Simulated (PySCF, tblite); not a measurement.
Isomers of C2H11GeNSi. Method: GFN2-xTB as coded in tblite; computed harmonic values from a numerical Hessian at the method's own geometry, unscaled. Against measured fundamentals such values can be off by several per cent, at times by over 20. Modes of hydrogen on germanium and silicon can be 10 to 20 % off. One conformer each.

Electronic energies: PBE0-D3(BJ)/def2-SVP at its own geometries (PySCF, gas phase).

```
                 SMILES  electronic energy, lowest = 0 (kcal/mol)
[CH3][GeH2][CH2][SiH2]N                                       8.3
    CN[SiH2][CH2][GeH3]                                      21.5
    C[SiH](C)[NH][GeH3]                                       0.0
     CC[SiH2][NH][GeH3]                                      12.4
```

How do GFN2-xTB zero-point energies change the relative energies?

```json
{"SMILES": "C[SiH](C)[NH][GeH3]", "ZPE (kcal/mol)": "74.5", "of it from modes above 1550 cm⁻¹": "42.7", "electronic (kcal/mol)": "0.0", "with ZPE, lowest = 0 (kcal/mol)": "0.0", "lowest mode (cm⁻¹)": "47", "rings": "0"}
{"SMILES": "[CH3][GeH2][CH2][SiH2]N", "ZPE (kcal/mol)": "74.3", "of it from modes above 1550 cm⁻¹": "43.2", "electronic (kcal/mol)": "8.3", "with ZPE, lowest = 0 (kcal/mol)": "8.1", "lowest mode (cm⁻¹)": "32", "rings": "0"}
{"SMILES": "CC[SiH2][NH][GeH3]", "ZPE (kcal/mol)": "74.2", "of it from modes above 1550 cm⁻¹": "41.2", "electronic (kcal/mol)": "12.4", "with ZPE, lowest = 0 (kcal/mol)": "12.1", "lowest mode (cm⁻¹)": "46", "rings": "0"}
{"SMILES": "CN[SiH2][CH2][GeH3]", "ZPE (kcal/mol)": "74.1", "of it from modes above 1550 cm⁻¹": "41.0", "electronic (kcal/mol)": "21.5", "with ZPE, lowest = 0 (kcal/mol)": "21.1", "lowest mode (cm⁻¹)": "40", "rings": "0"}
```

The zero-point energies span 0.4 kcal/mol, from `CN[SiH2][CH2][GeH3]` to `C[SiH](C)[NH][GeH3]`. The order is unchanged.

And how do the electronic energies of GFN2-xTB itself compare?

`C[SiH](C)[NH][GeH3]` 3.9; `[CH3][GeH2][CH2][SiH2]N` 14.7; `CC[SiH2][NH][GeH3]` 0.0; `CN[SiH2][CH2][GeH3]` 11.0 kcal/mol, lowest = 0. Against the energies above, taken from the same isomer `C[SiH](C)[NH][GeH3]`, the largest difference is 16.3 kcal/mol. The two levels were optimised apart and needn't hold the same conformer.

What do entropy and thermal enthalpy add at 298.15 K and 1 bar (rigid rotor, harmonic oscillator, one conformer each)?

```
                 SMILES  point group  symmetry number  S (cal/(mol K))  H − H(0) (kcal/mol)  ZPE + H − H(0) − TS (kcal/mol)
    C[SiH](C)[NH][GeH3]           C1                1            100.4                 7.10                            51.7
[CH3][GeH2][CH2][SiH2]N           C1                1             99.5                 6.94                            51.6
     CC[SiH2][NH][GeH3]           C1                1             97.6                 6.66                            51.8
    CN[SiH2][CH2][GeH3]           C1                1             97.5                 6.64                            51.7
```

Wall-clock times with 16 atoms in the input: PBE0-D3(BJ)/def2-SVP geometry optimisation in PySCF (4 runs), 1.7 to 2.4 min each. They ran on one thread of Arm Neoverse V1 or Arm Neoverse V2. The times give a sense of scale. The hosts were shared, so the times are rough.
